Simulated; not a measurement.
Results of a calculation; reference values are marked as such.
Species: the roentgenium anion Rg0.5-. Configuration: [Rn] 5f14 6d8.5 7s1 7p2 (fractional occupations, a model configuration). Level of theory: Dirac Kohn-Sham, PBE, spin-unpolarised, spherical densities, point nucleus; open shells are shared between the two j in proportion to 2j + 1 (a radial shooting solver on a logarithmic mesh with Libxc functionals). Some entries of the table are withheld. Estimate them.

orbital      occ.  eigenvalue (eV)  <r> (bohr)  <1/r> (bohr^-1)
1s1/2           2        -188165.3    0.009897            187.5
2s1/2           2        -38066.64     0.04070              (1)
2p1/2           2        -36846.05     0.03180            49.51
2p3/2           4        -26489.79     0.04509            28.44
3s1/2           2        -10158.60      0.1080            17.40
3p1/2           2              (2)      0.1002            17.19
3p3/2           4              (3)      0.1239            11.57
3d3/2           4        -6368.223      0.1056            11.47
3d5/2           6        -5939.040      0.1121            10.64
4s1/2           2        -2880.787      0.2320            7.361
4p1/2           2        -2629.457      0.2282            7.208
4p3/2           4        -1920.190      0.2716            5.302
4d3/2           4        -1555.408      0.2631            5.134
4d5/2           6        -1440.543      0.2746            4.836
4f5/2           6        -961.5139      0.2540            4.621
4f7/2           8        -927.8691      0.2594            4.510
5s1/2           2        -736.8661      0.4604            3.379
5p1/2           2        -627.6273      0.4696            3.250
5p3/2           4        -426.5175      0.5553            2.513
5d3/2           4        -274.8623      0.5890            2.308
5d5/2           6        -246.4469      0.6148            2.185
6s1/2           2              (4)      0.9490            1.485
6p1/2           2         -91.6431       1.020            1.361
5f5/2           6         -68.8185      0.7231            1.801
5f7/2           8         -62.9987      0.7408            1.754
6p3/2           4         -51.1457       1.259            1.043
6d3/2         3.4         -10.3819       1.689           0.7698
7s1/2           1          -9.4698       2.437           0.5290
6d5/2         5.1          -7.3941       1.832           0.7080
7p1/2    0.666667          -2.5017       3.225           0.3998
7p3/2     1.33333          -0.0898       5.332           0.2463

Answer. 
(1) 2s1/2 <1/r> (bohr^-1): 49.94
(2) 3p1/2 eigenvalue (eV): -9620.795
(3) 3p3/2 eigenvalue (eV): -7120.876
(4) 6s1/2 eigenvalue (eV): -129.6850

Time and hardware: the run behind this took 0.29 s on one thread (processor not recorded).
